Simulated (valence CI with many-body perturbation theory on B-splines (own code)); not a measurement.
Cn⁸¹⁺: electric-dipole lines

Method: relativistic CI+MBPT: three valence electrons over a frozen Dirac-Fock core [Ar] 3d10, radial functions for each j: 11 s, 11 p, 10 d, 8 f, 5 g, 2 h, with the one-electron correlation potential Σ1 (screened to all orders), the two-electron term Σ2, the three-electron term Σ3, Breit, model QED; selected single and double excitations, second order for the rest, scaled by the run's own slope (own B-spline code, finite nucleus).

No measured spectrum was set against this ion. As an estimate, large intervals hold to a few tenths of a per cent, small ones and those within an open d or f shell to about a per cent. The list stops below the first excitations out of the core. The start configuration was taken from a lighter ion of the sequence.

Lines 1 to 50 of 600 in falling wavelength, among levels below 3258.8 eV, chosen from the strongest by gf and those to the six lowest levels. Wavelengths and rates use the calculated energies. Electric multipoles are in the length gauge with retardation, E1 and E2 with the static RPA response of the core. Weak lines are less certain than strong ones. Lines between different terms over intervals too small for the method are left out, as are lines whose strength nearly cancels. Where a level lies close to another of its J and parity, the split of strength between their lines is uncertain. The highest levels of a list are the least certain.

Levels are named by their leading jj configuration (3d3/2^4 stands for four electrons in 3d with j = 3/2), which in mixed levels can hold well under half, so a name can repeat and another be missing. Letters in brackets count levels of one name in rising energy.

```tsv
λ vac (nm)	Upper	Lower	A (s⁻¹)	S (a.u.) with core polarisation	S without
11.56	(4s^2 5p1/2) J=1/2	(4s^2 5s) J=1/2	4.74e+10	7.23e-02	7.34e-02
7.049	(4p1/2 4d3/2^2) J=5/2	(4s 4d3/2^2) J=5/2	2.28e+10	2.36e-02	2.49e-02
6.957	(4p1/2 4d3/2 4d5/2) J=7/2	(4s 4d3/2 4d5/2) J=5/2 [c]	1.29e+10	1.71e-02	1.80e-02
6.862	(4p1/2 4p3/2 4d3/2) J=7/2	(4s 4p3/2 4d3/2) J=5/2 [b]	2.39e+10	3.05e-02	3.20e-02
6.741	(4s 4p1/2 4p3/2) J=3/2 [a]	(4s^2 4p3/2) J=3/2	8.11e+09	4.90e-03	5.15e-03
6.733	(4s 4p1/2 4d3/2) J=5/2	(4s^2 4d3/2) J=3/2	4.22e+10	3.82e-02	4.01e-02
6.589	(4p1/2 4d3/2 4d5/2) J=9/2	(4s 4d3/2 4d5/2) J=7/2	2.93e+10	4.13e-02	4.34e-02
6.583	(4p1/2 4d3/2^2) J=5/2	(4s 4d3/2^2) J=3/2	3.89e+10	3.29e-02	3.46e-02
6.502	(4p1/2 4p3/2 4f5/2) J=9/2	(4s 4p3/2 4f5/2) J=7/2 [c]	4.06e+10	5.50e-02	5.78e-02
6.495	(4p1/2 4p3/2 4d5/2) J=9/2	(4s 4p3/2 4d5/2) J=7/2 [b]	2.16e+10	2.92e-02	3.07e-02
6.489	(4p1/2 4p3/2 4f7/2) J=9/2 [a]	(4s 4p3/2 4f7/2) J=9/2 [b]	1.82e+10	2.45e-02	2.57e-02
6.341	(4p1/2 4p3/2 4f7/2) J=11/2	(4s 4p3/2 4f7/2) J=9/2 [b]	5.45e+10	8.22e-02	8.62e-02
6.340	(4p1/2 4p3/2 4d5/2) J=7/2 [b]	(4s 4p3/2 4d5/2) J=5/2 [b]	4.18e+10	4.21e-02	4.42e-02
6.332	(4p1/2^2 4d3/2) J=3/2	(4s 4p1/2 4d3/2) J=3/2 [b]	3.89e+10	1.95e-02	2.05e-02
6.327	(4p1/2 4p3/2^2) J=5/2	(4s 4p3/2^2) J=3/2	3.67e+10	2.75e-02	2.89e-02
6.303	(4p1/2 4d3/2^2) J=1/2	(4s 4d3/2^2) J=1/2	8.44e+10	2.09e-02	2.19e-02
6.293	(4s 4p1/2 4f5/2) J=7/2	(4s^2 4f5/2) J=5/2	6.31e+10	6.21e-02	6.51e-02
6.257	(4p1/2 4p3/2 4f7/2) J=9/2 [b]	(4s 4p3/2 4f7/2) J=7/2 [b]	4.62e+10	5.59e-02	5.86e-02
6.230	(4s 4p1/2 4d5/2) J=7/2	(4s^2 4d5/2) J=5/2	5.77e+10	5.51e-02	5.78e-02
6.193	(4s 4p1/2 4p3/2) J=5/2	(4s^2 4p3/2) J=3/2	5.22e+10	3.67e-02	3.86e-02
6.181	(4s 4p1/2 4f7/2) J=9/2	(4s^2 4f7/2) J=7/2	7.84e+10	9.13e-02	9.56e-02
6.171	(4p1/2^2 4d3/2) J=3/2	(4s 4p1/2 4d3/2) J=1/2	3.66e+10	1.70e-02	1.78e-02
6.154	(4s 4p1/2 5s) J=3/2	(4s^2 5s) J=1/2	4.96e+10	2.28e-02	2.41e-02
6.153	(4p1/2 4d3/2 4d5/2) J=9/2	(4s 4p3/2 4f5/2) J=9/2	3.32e+10	3.82e-02	4.01e-02
6.146	(4p1/2 4d3/2 4d5/2) J=7/2	(4s 4d3/2 4d5/2) J=5/2 [a]	2.43e+10	2.22e-02	2.33e-02
6.123	(4p1/2 4p3/2 4f7/2) J=3/2	(4s 4p3/2 4f7/2) J=5/2 [b]	5.56e+10	2.52e-02	2.64e-02
6.098	(4p1/2 4p3/2 4d3/2) J=5/2 [a]	(4s 4p3/2 4d3/2) J=5/2 [a]	3.74e+10	2.51e-02	2.64e-02
6.086	(4p1/2 4p3/2 4f7/2) J=5/2 [b]	(4s 4p3/2 4f7/2) J=5/2 [b]	3.36e+10	2.24e-02	2.35e-02
6.064	(4p1/2 4p3/2 4d5/2) J=9/2	(4s 4p3/2 4d5/2) J=7/2 [a]	2.50e+10	2.75e-02	2.89e-02
6.054	(4p1/2 4p3/2 4d3/2) J=5/2 [a]	(4s 4p3/2 4d3/2) J=3/2 [a]	2.57e+10	1.69e-02	1.77e-02
6.049	(4s 4p1/2 4f7/2) J=7/2 [b]	(4s^2 4f7/2) J=7/2	5.97e+10	5.21e-02	5.47e-02
6.042	(4p1/2 4d3/2 4d5/2) J=5/2 [a]	(4s 4d3/2 4d5/2) J=5/2 [a]	3.03e+10	1.98e-02	2.08e-02
6.040	(4p1/2 4p3/2 4d3/2) J=5/2 [b]	(4s 4p3/2 4d3/2) J=5/2 [b]	2.66e+10	1.74e-02	1.82e-02
6.036	(4s 4p1/2 4f5/2) J=5/2 [b]	(4s^2 4f5/2) J=5/2	5.85e+10	3.81e-02	4.00e-02
6.034	(4p1/2 4d3/2 4d5/2) J=7/2	(4s 4p3/2 4f5/2) J=7/2 [a]	3.40e+10	2.95e-02	3.10e-02
6.026	(4p1/2 4p3/2 4f5/2) J=5/2 [a]	(4s 4d3/2 4d5/2) J=5/2 [c]	2.94e+10	1.91e-02	2.00e-02
6.019	(4p1/2 4p3/2 4f5/2) J=7/2 [c]	(4s 4p3/2 4f5/2) J=7/2 [c]	2.66e+10	2.29e-02	2.40e-02
6.018	(4s 4p1/2 4f5/2) J=3/2	(4s^2 4f5/2) J=5/2	7.35e+10	3.16e-02	3.32e-02
5.995	(4p1/2 4d3/2 4d5/2) J=5/2 [b]	(4s 4p3/2 4f5/2) J=5/2	2.80e+10	1.78e-02	1.87e-02
5.984	(4p1/2 4d3/2 4d5/2) J=9/2	(4s 4p3/2 4f5/2) J=7/2 [a]	1.86e+10	1.97e-02	2.06e-02
5.976	(4s 4p1/2 4d3/2) J=1/2	(4s^2 4d3/2) J=3/2	7.41e+10	1.56e-02	1.64e-02
5.970	(4p1/2 4p3/2 4d5/2) J=3/2 [b]	(4s 4p3/2 4d5/2) J=3/2 [b]	4.67e+10	1.96e-02	2.06e-02
5.965	(4s 4p1/2 4f7/2) J=5/2	(4s^2 4f7/2) J=7/2	7.41e+10	4.66e-02	4.88e-02
5.964	(4p1/2 4p3/2 4d5/2) J=1/2	(4s 4p3/2 4d5/2) J=3/2 [b]	7.59e+10	1.59e-02	1.67e-02
5.951	(4p1/2 4p3/2 4d3/2) J=7/2	(4s 4p3/2 4d3/2) J=7/2	4.76e+10	3.96e-02	4.16e-02
5.939	(4p1/2 4p3/2 4f5/2) J=7/2 [a]	(4s 4p3/2 4f5/2) J=7/2 [b]	2.41e+10	2.00e-02	2.09e-02
5.934	(4p1/2 4d3/2 4d5/2) J=5/2 [a]	(4s 4p3/2 4f5/2) J=7/2 [a]	2.56e+10	1.58e-02	1.66e-02
5.929	(4s 4p1/2 4d5/2) J=5/2 [b]	(4s^2 4d5/2) J=5/2	5.91e+10	3.65e-02	3.83e-02
5.927	(4p1/2 4p3/2 4d3/2) J=3/2 [a]	(4s 4p3/2 4d3/2) J=3/2 [a]	4.29e+10	1.76e-02	1.85e-02
5.915	(4p1/2 4p3/2 4f5/2) J=9/2	(4s 4d3/2 4d5/2) J=9/2	4.41e+10	4.50e-02	4.72e-02
```

Run time: the calculation behind this took 88 s (wall time) on one thread of Arm Neoverse V2. The host was shared with other jobs.
